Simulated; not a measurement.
Compare A (`C/C=C(\F)[SiH3]`) with its isomer B (`C=C(C)[SiH2]F`).

Calculated with an electronic-structure code (gas phase, PBE0-D4/def2-TZVP geometries, no zero-point term in ΔE). CCSD(T)/CBS adds triple-zeta CCSD(T) − MP2 to the extrapolated MP2 energy (def2 sets, frozen cores). Functionals use def2-TZVPP. B3LYP here is the variant with VWN-RPA as its local correlation; programs differ in this. Each species was taken in one conformer, which may not be the lowest.

**Question.** Which is lower in electronic energy at CCSD(T)/CBS, and by how much? (Best estimate.)

**Answer.** The program gave: B, by 50.5 kcal/mol.

**Question.** Give E(B) − E(A) in kcal/mol with B2PLYP, PBE0-D4, HF/def2-TZVPP, CCSD(T)/def2-TZVPP, MP2/def2-TZVPP, B3LYP-D4, ωB97M-V. (Best estimate.)

**Answer.** The calculation gave: B2PLYP -48.9, PBE0-D4 -46.3, HF/def2-TZVPP -50.6, CCSD(T)/def2-TZVPP -49.5, MP2/def2-TZVPP -52.2, B3LYP-D4 -47.5, ωB97M-V -48.1. None reverses the order clearly.

Largest T1 diagnostic: 0.012.

From PBE to PBE0 (25 % exact exchange), in def2-TZVPP and without D4, E(B) − E(A) moves by −2.3 kcal/mol.

Wall-clock times of runs on species here (12 atoms): PBE0-D4/def2-TZVPP single point (2 runs), 2.2 to 4.5 s each; PBE0-D4/def2-TZVP vibrational analysis, 2.8 min. They ran on 4 threads of Arm Neoverse V1 or Arm Neoverse V2 (where recorded). Some hosts were shared with other jobs. The program was a development build.
